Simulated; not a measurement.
Calculated with an electronic-structure code (gas phase, PBE0-D4/def2-TZVP geometries, no zero-point term in ΔE). CCSD(T)/CBS is the MP2 limit (def2-TZVPP, def2-QZVPP) plus CCSD(T) − MP2 in def2-TZVPP, frozen cores. For Ga outer-core shells are correlated without core-valence functions, which leaves a few kJ/mol of doubt a bond. Scalar relativity is left out up to krypton. Each species was taken in one conformer, which may not be the lowest.

`[SiH3][CH2][GaH][SH]` + `OC(O)(O)O` → `OC(O)(O)O[SiH3]` + `[CH3][GaH][SH]`  (ligand exchange at the Si–C bond)

```tsv
species	CCSD(T)/def2-TZVPP energy (Eh)
`[SiH3][CH2][GaH][SH]`	-2652.53174
`OC(O)(O)O`	-340.99609
`OC(O)(O)O[SiH3]`	-631.28108
`[CH3][GaH][SH]`	-2362.27394
```

(1) Work out ΔE.

Largest T1 diagnostic among the species: 0.013.

## Answers

(1) ΔE = (-631.28108) + (-2362.27394) − (-2652.53174) − (-340.99609) = -0.02719 Eh = -17.1 kcal/mol. CCSD(T)/CBS gives -16.9 kcal/mol.

In def2-TZVPP, CCSD(T) changes the Hartree–Fock value by +4.1 kcal/mol (the triples alone add +0.5 kcal/mol) and MP2 changes it by +3.9 kcal/mol.

Wall-clock times of runs on species here (8 to 12 atoms): PBE0-D4/def2-TZVPP single point (4 runs), 3 to 3.9 s each; CCSD(T)/def2-TZVPP single point (4 runs), 52 s to 5.5 min each. They ran on 2 to 4 threads of Arm Neoverse V1 or Arm Neoverse V2 (where recorded). Some hosts were shared with other jobs. The program was a development build.
